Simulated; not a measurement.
`CCB(F)Br` + `[F][Hf]([F])([F])[SH]` → `CCB(F)S` + `[F][Hf]([F])([F])[Br]`  (redistribution)

Calculated with an electronic-structure code (gas phase, PBE0-D4/def2-TZVP geometries, no zero-point term in ΔE). CBS: MP2 limit from def2 TZ/QZ plus the TZ coupled-cluster correction, frozen cores. Elements past krypton have def2 core potentials. For Br, Hf outer-core shells are correlated without core-valence functions, which leaves a few kJ/mol of doubt a bond. Scalar relativity is left out up to krypton. Each species was taken in one conformer, which may not be the lowest.

```
                species  CCSD(T)/def2-TZVPP energy (Eh)
             `CCB(F)Br`                     -2776.41888
`[F][Hf]([F])([F])[SH]`                      -745.68146
              `CCB(F)S`                      -602.03760
`[F][Hf]([F])([F])[Br]`                     -2920.08538
```

**Question.** Work out ΔE.

**Answer.** ΔE = (-602.03760) + (-2920.08538) − (-2776.41888) − (-745.68146) = -0.02264 Eh = -59.4 kJ/mol. CCSD(T)/CBS gives -58.9 kJ/mol.

**Question.** What do rigid-rotor, harmonic-oscillator terms from PBE0-D4/def2-TZVP frequencies (298.15 K, 1 bar) make of the CCSD(T)/CBS value? (An estimate is asked.)

**Answer.** The program gave: ΔZPE = +4.7 kJ/mol, ΔH = -55.8 kJ/mol, ΔS = -26 J/(mol·K), ΔG = -48.0 kJ/mol. Modes under 50 cm⁻¹ make the entropy rough.

Largest T1 diagnostic among the species: 0.016.

From BLYP to BHLYP (50 % exact exchange), in def2-TZVPP and without D4, ΔE moves by −5.1 kJ/mol. Leaving LDA and LC-ωPBE aside and taking each functional with its dispersion term where it has one, the values, not all of them listed here, spread over 6.3 kJ/mol, from BHLYP-D4 to PBE-D4.

Wall times of runs on species here (5 to 11 atoms): PBE-D4/def2-TZVPP single point (4 runs), 1.2 to 2.3 s each; PBE0-D4/def2-TZVPP single point (4 runs), 1.9 to 3.1 s each; PBE0-D4/def2-TZVP relaxation (4 runs), 10 to 36 s each; CCSD(T)/def2-TZVPP single point (4 runs), 40 s to 2.7 min each. They ran on 4 threads of Arm Neoverse V1 or Arm Neoverse V2 (where recorded). Some hosts were shared, so the times are rough. The program was a development build.
